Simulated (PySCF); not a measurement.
Core levels of SMILES [NH]=[Mo](=[NH])([F])[F], F$_{2}$H$_{2}$MoN$_{2}$

Cartesian coordinates in Å; atom numbers follow the order of the lines, from 1:
```xyz
7

Mo   -0.433    0.002   -0.328
N    -0.433   -0.010    1.384
H     0.009   -0.032    2.301
N     1.191   -0.036   -0.863
H     2.202   -0.073   -0.746
F    -1.185    1.599   -0.900
F    -1.259   -1.552   -0.917
```

Calculated values (PySCF 2.14 with density-fitted X2C routines): core levels, PBE0/pcJ-1 (dyall-v2z on Mo), no solvent, Gaussian nuclear model, structure from PBE0-D3(BJ)/def2-SVP.

Spinor energies are not binding energies: they lack relaxation and carry the functional's self-interaction error, while the splittings of deep shells compare well with spectra.

Task: List the spinor energies −ε of Mo1 between 25 eV and 9 keV with their spin–orbit splittings (2c X2C, spin–orbit coupling included (SNSO)).

Result: 
| shell | −ε (eV) | splitting (eV) |
| --- | --- | --- |
| 2s | 2830.5 |  |
| 2p1/2 | 2601.8 | 106.32 |
| 2p3/2 | 2495.5 |  |
| 3s | 494.1 |  |
| 3p1/2 | 406.7 | 17.76 |
| 3p3/2 | 389.0 |  |
| 3d3/2 | 234.87 | 3.29 |
| 3d5/2 | 231.58 |  |
| 4s | 72.72 |  |
| 4p1/2 | 47.28 | 2.52 |
| 4p3/2 | 44.76 |  |

Task: What binding energies does ΔSCF with one localised hole give?

Result: 
| atom | line | binding energy (eV) | −ε less binding energy (eV) | partner line (eV) |
| --- | --- | --- | --- | --- |
| Mo1 | 3d5/2 | 238.47 | -6.89 | 3d3/2 241.76 |

−ε falls short of the binding energy where the functional's self-interaction lifts the orbital by more than relaxation lowers the ion. The partner line adds the orbital splitting. Absolute values are off by a few eV, shifts between compounds are better.

Run time: the PySCF run behind this (7 atoms in its input) took 4.2 min (wall time) on one thread of Arm Neoverse N1, with a peak memory of 1.2 GiB. The host was shared, so the time is rough.
